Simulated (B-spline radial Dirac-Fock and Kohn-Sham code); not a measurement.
**Photoemission from Hs⁴⁺ at 15000 eV, detector at θ = 90°, φ = 0°**

System: the Hs⁴⁺ ion, [Rn] 5f14 6d4 (predicted ground configuration). Method: Dirac-Hartree-Slater photoionisation with a Latter tail; cross sections with all multipoles, angular parameters from the dipole term and its interference with E2. Computed with a radial B-spline solver. Thresholds are orbital energies of the model. For linearly polarised light dσ/dΩ = σ/(4π) [1 + β P₂(cos θ) + (δ + γ cos²θ) sin θ cos φ], with θ from the polarisation vector and φ the angle between the beam and the projection of the electron momentum on the plane normal to the polarisation. The dipole factor is 1 + βP₂ and the non-dipole term is the rest of the bracket. Open shells are filled statistically over j.

| subshell | threshold (eV) | σ (kb) | β | γ | δ | dipole factor | non-dipole term | dσ/dΩ (kb/sr) |
| --- | --- | --- | --- | --- | --- | --- | --- | --- |
| 3s | 9314.9 | 2.98 | 1.49 | 0.97 | -0.015 | 0.253 | -0.015 | 0.0563 |
| 3p1/2 | 8866.8 | 4.67 | 1.52 | 0.09 | -0.014 | 0.238 | -0.014 | 0.0833 |
| 3p3/2 | 6725.4 | 9.28 | 1.60 | 0.01 | 0.048 | 0.199 | +0.048 | 0.182 |
| 3d3/2 | 6009.7 | 7.15 | 1.35 | 0.94 | 0.192 | 0.327 | +0.192 | 0.295 |
| 3d5/2 | 5625.7 | 8.50 | 1.25 | 1.22 | 0.182 | 0.375 | +0.182 | 0.377 |
| 4s | 2647.2 | 1.01 | 1.57 | 0.19 | -0.020 | 0.213 | -0.020 | 0.0155 |
| 4p1/2 | 2428.3 | 1.41 | 1.67 | 0.13 | -0.019 | 0.166 | -0.019 | 0.0166 |
| 4p3/2 | 1824.5 | 2.56 | 1.73 | 0.28 | 0.049 | 0.133 | +0.049 | 0.0370 |
| 4d3/2 | 1478.6 | 1.72 | 1.45 | 1.32 | 0.155 | 0.276 | +0.155 | 0.0590 |
| 4d5/2 | 1376.8 | 2.05 | 1.24 | 1.48 | 0.166 | 0.379 | +0.166 | 0.0890 |
| 4f5/2 | 920.6 | 0.339 | 0.86 | 1.97 | 0.444 | 0.572 | +0.444 | 0.0274 |
| 4f7/2 | 890.8 | 0.391 | 0.80 | 1.98 | 0.466 | 0.602 | +0.466 | 0.0332 |
| 5s | 696.7 | 0.308 | 1.59 | 0.07 | -0.021 | 0.206 | -0.021 | 0.00453 |
| 5p1/2 | 600.3 | 0.405 | 1.69 | 0.19 | -0.019 | 0.155 | -0.019 | 0.00441 |
| 5p3/2 | 431.9 | 0.699 | 1.76 | 0.36 | 0.048 | 0.120 | +0.048 | 0.00937 |
| 5d3/2 | 289.8 | 0.410 | 1.46 | 1.39 | 0.147 | 0.268 | +0.147 | 0.0135 |
| 5d5/2 | 265.3 | 0.483 | 1.23 | 1.52 | 0.163 | 0.383 | +0.163 | 0.0210 |
| 5f5/2 | 99.91 | 0.0635 | 0.84 | 1.97 | 0.436 | 0.579 | +0.436 | 0.00513 |
| 5f7/2 | 95.10 | 0.0721 | 0.78 | 1.97 | 0.460 | 0.610 | +0.460 | 0.00614 |
| 6s | 156.3 | 0.0722 | 1.59 | 0.04 | -0.021 | 0.204 | -0.021 | 0.00105 |
| 6p1/2 | 123.0 | 0.0843 | 1.69 | 0.21 | -0.019 | 0.153 | -0.019 | 0.000903 |
| 6p3/2 | 89.97 | 0.129 | 1.77 | 0.38 | 0.048 | 0.117 | +0.048 | 0.00170 |
| 6d3/2 | 51.31 | 0.0201 | 1.47 | 1.41 | 0.145 | 0.267 | +0.145 | 0.000660 |
| 6d5/2 | 48.35 | 0.0229 | 1.23 | 1.53 | 0.162 | 0.384 | +0.162 | 0.000996 |
